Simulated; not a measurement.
`OC1(S)C[SiH2]1` + H₂ → `SC1C[SiH2]1` + H₂O at 700 K and 1 bar (hydrogenolysis of a C–O bond).

Gas-phase electronic energies from the program, PBE0-D4/def2-TZVP geometries. CCSD(T)/CBS adds triple-zeta CCSD(T) − MP2 to the extrapolated MP2 energy (def2 sets, frozen cores). This one scheme is used for every species. One conformer a species, not always the lowest.

```csv
species,CCSD(T)/CBS energy (Eh),H − E (kJ/mol),S (J/(mol·K))
`OC1(S)C[SiH2]1`,-841.68532,275.7,460.6
H₂,-1.17544,46.8,155.3
`SC1C[SiH2]1`,-766.52003,253.2,423.1
H₂O,-76.37941,80.5,218.4
```

H − E and S are ideal-gas, rigid-rotor, harmonic terms from PBE0-D4/def2-TZVP, for one conformer and one mirror image of each species. For small species the MP2-based limit differs from directly extrapolated CCSD(T) by up to some mEh (0.8 for H₂); such offsets cancel only in part. 1 Eh = 2625.50 kJ/mol, R = 8.31446 J/(mol·K).

By hand: ΔE, ΔH, ΔS and ΔG.

ΔE = (-766.52003) + (-76.37941) − (-841.68532) − (-1.17544) = -0.03868 Eh = -101.6 kJ/mol. Δ(H − E) = 253.2 + 80.5 − 275.7 − 46.8 = 11.2, so ΔH = -90.4 kJ/mol. ΔS = 423.1 + 218.4 − 460.6 − 155.3 = 25.6 J/(mol·K). ΔG = -90.4 − 700 × (25.6)/1000 = -108.3 kJ/mol.

By hand: the equilibrium constant, and the temperature at which ΔG would vanish if ΔH and ΔS stayed fixed.

log₁₀ K = −ΔG/(RT ln 10) = 8.1. ΔH and −TΔS have one sign here, so there is no such temperature.

ΔH outweighs TΔS. A doubt of 5 kJ/mol in ΔE shifts log₁₀ K by 0.4 here. Other conformers and mirror images would add mixing entropy, several J/(mol·K) or more a flexible species. These are equilibria of isolated gas molecules and say nothing of rates. Largest T1 diagnostic: 0.012 (customary marks: 0.02 for closed shells, 0.045 for open ones).

Wall times of runs on species here (2 to 11 atoms): PBE0-D4/def2-TZVP relaxation (4 runs), 0.15 to 43 s each; PBE0-D4/def2-TZVP vibrational analysis (4 runs), 0.15 s to 3.1 min each. They ran on 2 to 4 threads of AMD EPYC 9R45 or Arm Neoverse V2 (where recorded). Some hosts were shared, so the times are rough. The program was a development build.
